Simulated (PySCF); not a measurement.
Al(OH)3(PH3) (AlH6O3P), SMILES P.[OH][Al]([OH])[OH] (of its parts, which are bonded in the computed structure), neutral, multiplicity 1.

Geometry optimised at PBE0-D3(BJ)/def2-SVP. The structure was generated by enumeration; whether it is a known compound was not checked. Other conformers were not sampled.

The numbers are results of PBE0-D3(BJ)/def2-SVP (PySCF 2.14.0), not measurements.

Frequencies are harmonic and unscaled.

Modes within 1.5 cm⁻¹ of each other (mostly degenerate sets) share a row, with their intensities summed.

Task: List the normal modes with their intensities. (An estimate is asked for; the answer gives what the named calculation found.)

Result: 
```
mode   ν (cm⁻¹)  IR (km/mol)  Raman (Å⁴/amu)  depolarisation  moving atoms (share of kinetic energy)
-----  --------  -----------  --------------  --------------  --------------------------------------
1–2          45          6.3             0.0               –                  O 66 %, H 18 %, P 11 %
3           116          0.8             0.0               –                                  H 97 %
4–5         191         77.8             1.1            0.75                          H 47 %, O 45 %
6           194         22.1             0.5            0.33                          P 58 %, O 34 %
7–8         250          2.0             2.8            0.75                          H 68 %, O 26 %
9           258         48.5             1.1            0.46                         H 83 %, Al 15 %
10          336        374.5             0.1            0.03                 Al 53 %, O 23 %, H 20 %
11–12       388          9.9            10.0            0.75                          H 78 %, P 14 %
13          596          0.8             2.2            0.13                          H 72 %, O 27 %
14–15       614        439.2             3.6            0.75                          H 75 %, O 24 %
16          685         58.9             6.8            0.04                          O 77 %, H 19 %
17–18       907        261.4             3.2            0.75                         Al 50 %, O 43 %
19          996         36.2            28.9            0.52                           H 91 %, P 8 %
20–21      1117         21.1            73.9            0.75                                  H 98 %
22         2471         16.8           273.9            0.00                                  H 98 %
23–24      2497         35.9           316.5            0.75                                  H 97 %
25–27      3979        227.3           325.2            0.75                                  H 94 %
```
